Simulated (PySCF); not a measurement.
C₂H₄BFO₂, SMILES O[C@@H]1COB1F.

Coordinates come from a PBE0-D3(BJ)/def2-SVP optimisation. The structure was generated by enumeration; whether it is a known compound was not checked. The values are those of a single conformer.

Computed with TDA-PBE/def2-SVPD (PySCF).

Vertical excitations. 

Computed UV-visible absorptions:
| state | energy (eV) | λ (nm) | f | main pairs |
|---|---|---|---|---|
| S1 | 5.31 | 233 | 0.007 | HOMO→LUMO 98 % |
| S2 | 6.19 | 200 | 0.002 | HOMO−1→LUMO 93 % |
| S3 | 6.42 | 193 | 0.024 | HOMO→LUMO+1 94 % |
| S4 | 6.99 | 177 | 0.009 | HOMO→LUMO+2 92 % |
| S5 | 7.05 | 176 | 0.008 | HOMO−2→LUMO 71 % |
| S6 | 7.19 | 172 | 0.023 | HOMO→LUMO+3 91 % |
| S7 | 7.22 | 172 | 0.026 | HOMO→LUMO+4 73 %, HOMO−1→LUMO+1 17 % |
| S8 | 7.25 | 171 | 0.023 | HOMO−1→LUMO+1 76 % |
| S9 | 7.84 | 158 | 0.011 | HOMO−1→LUMO+2 88 % |
| S10 | 7.95 | 156 | 0.012 | HOMO−2→LUMO+1 73 % |
| T1 | 4.89 | 253 | 0 | HOMO→LUMO 98 % |
| T2 | 5.73 | 216 | 0 | HOMO−1→LUMO 97 % |
| T3 | 6.17 | 201 | 0 | HOMO→LUMO+1 62 %, HOMO−2→LUMO 36 % |
| T4 | 6.23 | 199 | 0 | HOMO−2→LUMO 61 %, HOMO→LUMO+1 36 % |
Triplets are in the Tamm–Dancoff approximation.
